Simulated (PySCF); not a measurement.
Molecule: `Fc1ccccc1Cl`, C₆H₄ClF.

Mapped SMILES: `[F:1][c:2]1[cH:3][cH:4][cH:5][cH:6][c:7]1[Cl:8]` (H(Xn): hydrogen on atom n).

Geometry PBE0-D3(BJ)/def2-SVP throughout; GIAO in PySCF, gas phase, one conformer, non-relativistic; equivalent atoms averaged; basis pcSseg-1.

Question: How do the shifts δ (against TMS, HCl at the same level) depend on the functional? (a selection of nuclei; ppm; last column core-seconds on shared hosts with different chips, so compare them loosely; the GGAs took longer than the global hybrids here, which isn't the general rule, and the cause wasn't traced)

Answer: 
```
functional                    kind     C2     C6     C4     C3    Cl8  H(C6)  H(C4)  H(C3)  H(C5)  core-s
       LDA                     LDA  170.7  139.5  135.0  124.2  230.4   7.45   7.21   7.13   7.12      20
      BLYP                     GGA  166.9  134.9  130.3  119.6  207.2   7.23   6.99   6.90   6.89      22
     B97-D                     GGA  160.9  130.0  125.8  115.4  195.7   7.26   7.03   6.93   6.93      26
     B3LYP           global hybrid  167.9  137.4  133.2  121.9  187.6   7.37   7.15   7.07   7.04      15
      PBE0           global hybrid  166.1  136.9  133.0  121.6  183.1   7.51   7.30   7.21   7.18      15
  mPW1PW91           global hybrid  166.2  136.9  133.1  121.7  181.5   7.49   7.28   7.19   7.17      16
 CAM-B3LYP  range-separated hybrid  170.8  140.7  137.0  124.9  176.1   7.49   7.28   7.19   7.14      22
   wB97X-D  range-separated hybrid  167.6  138.3  134.7  122.8  170.5   7.54   7.34   7.23   7.19      21
```

Question: Which nucleus among those listed moves most, in ppm?

Answer: Cl8 (chlorine bonded to C): from 170.5 ppm with wB97X-D to 230.4 ppm with LDA. The smallest spread is 0.30 ppm, at H(C5). Proton shifts span only some 12 ppm, so a few tenths of a ppm matter as much there as several ppm in carbon.
